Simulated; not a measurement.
Input (r2SCANh/def2-TZVPD):

Input:
```yaml
crystal:
  periodic: [false, false, false]
  atoms:
    - {symbol: Te, position_ang: [0.00620358, 0.00389442, 0.11172886]}
    - {symbol: Br, position_ang: [1.26107316, -2.46229674, -0.06754887]}
    - {symbol: Br, position_ang: [-1.27028991, 2.45651075, -0.09844829]}
basis:
  gaussian:
    orbitals: def2-TZVPD
hamiltonian:
  xc: {name: r2SCANh}
total_charge: -1
magnetization: {spin_polarized: true, initial_magnetization: 1}
output: {forces: true}
```

End of the output:

```
integrals: 0.18 GiB planned
1252 factors; integrals over basis functions are off by at most 1.2e-3 eV
mean field: 1.80 GiB planned
mean field evaluation 1: about -147391.1215 eV, gradient 1.3e1 eV
mean field evaluation 2: about -147390.7509 eV, gradient 1.4e1 eV
mean field evaluation 4: about -147391.6860 eV, gradient 4.8e-1 eV
mean field evaluation 8: about -147391.7028 eV, gradient 1.1e-1 eV
mean field evaluation 16: about -147391.7029 eV, gradient 2.4e-4 eV
mean field evaluation 32: about -147391.6743 eV, gradient 2.4e-1 eV
mean field -147391.70289799 eV, -5416.5451758166 hartree, gradient 9.4e-9 eV, S^2 0.755472; 4 other end points of the search recorded, 0 dependent functions left out
the calculation of the forces begins
reference -147391.70293795 eV, -5416.5451772850 hartree; 48, 47 occupied and 125, 126 virtual orbitals, 1252 factors
Total energy: -147391.70293795 eV, -5416.5451772850 hartree
Atom 0 at     0.006204     0.003894     0.111729 Å, force    -0.002244    -0.001409    -0.040416 eV/Å
Atom 1 at     1.261073    -2.462297    -0.067549 Å, force    -0.101819     0.200733     0.018951 eV/Å
Atom 2 at    -1.270290     2.456511    -0.098448 Å, force     0.104063    -0.199324     0.021465 eV/Å
Dipole moment:     0.003245     0.002037     0.058451 e Å
```
